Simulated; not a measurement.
**Which is lower?**

The two ends of one reaction step of CH$_{10}$AlNSi, singlet (PBE0-D4/def2-TZVP).

A:

Al1  (-0.631, 0.799, 0.712)
H2  (-2.003, 1.484, 0.299)
C3  (1.088, 1.722, 0.765)
N4  (-0.746, -0.852, 1.375)
H5  (-0.328, 0.179, -1.405)
Si6  (-0.089, -1.265, -1.737)
H7  (1.222, 2.379, -0.099)
H8  (1.930, 1.024, 0.788)
H9  (1.165, 2.353, 1.657)
H10  (-1.609, -1.355, 1.505)
H11  (0.019, -1.369, 1.777)
H12  (-1.316, -2.045, -1.471)
H13  (1.078, -1.760, -0.974)
H14  (0.221, -1.294, -3.192)
(Å)

B:

```tsv
atom	x (Å)	y (Å)	z (Å)
Al1	0.1888	-0.1287	0.4100
H2	-2.1037	1.1608	-0.4038
C3	1.1620	1.5422	0.6773
N4	-0.8311	-0.7640	1.7138
H5	-1.7611	1.4688	-0.9947
Si6	0.3547	-1.5087	-1.6130
H7	1.1050	2.1865	-0.2051
H8	2.2248	1.3477	0.8560
H9	0.7835	2.1094	1.5321
H10	-0.9780	-0.3215	2.6071
H11	-1.3372	-1.6338	1.6715
H12	-0.5929	-2.6622	-1.6072
H13	1.7229	-2.0782	-1.7976
H14	0.0624	-0.7183	-2.8464
```

Program: an electronic-structure code. Basis: def2-TZVPP. Cores are frozen in the correlated methods. B3LYP uses VWN-RPA correlation.

Which structure is lower at CCSD(T), and by how much? (To be estimated.)

The calculation gives: A, by 5.21 kcal/mol (electronic energy, against the other). By their contacts, A is a complex of CH₆AlN ([CH3][AlH][NH2]) + SiH₄ and B is a complex of CH₈AlNSi ([CH3][Al]([NH2])[SiH3]) + H₂.

All methods give the same order:

| method | E(B) − E(A) (kcal/mol) |
| --- | --- |
| SPW92 | 4.73 |
| PBE-D4 | 2.39 |
| BLYP-D4 | 4.76 |
| r2SCAN-D4 | 4.44 |
| B97M-V | 7.59 |
| PBE0-D4 | 3.72 |
| B3LYP-D4 | 5.67 |
| r2SCAN0-D4 | 5.24 |
| BHLYP-D4 | 7.39 |
| CAM-B3LYP-D4 | 6.87 |
| wB97X-V | 5.71 |
| wB97M-V | 7.03 |
| B2PLYP | 5.48 |
| PBE-QIDH | 4.98 |
| RPA on PBE | 5.42 |
| HF | 8.70 |
| MP2 | 5.70 |
| CCSD | 5.86 |
| CCSD(T) | 5.21 |

No T1 diagnostic of these runs exceeds 0.012.

Labels in which every atom is bracketed show which atoms are joined, not bond orders.

For scale, one of the runs: CCSD(T)/def2-TZVPP, 286 basis functions, launched by `dft run in.yaml --threads 8 --pin off --events-out ev --progress --plain --max-ram 19148MiB`. The run took 95 s on 8 CPU threads of an AMD EPYC 7R43 (shared host), with 8.1 GiB of host memory at its peak.
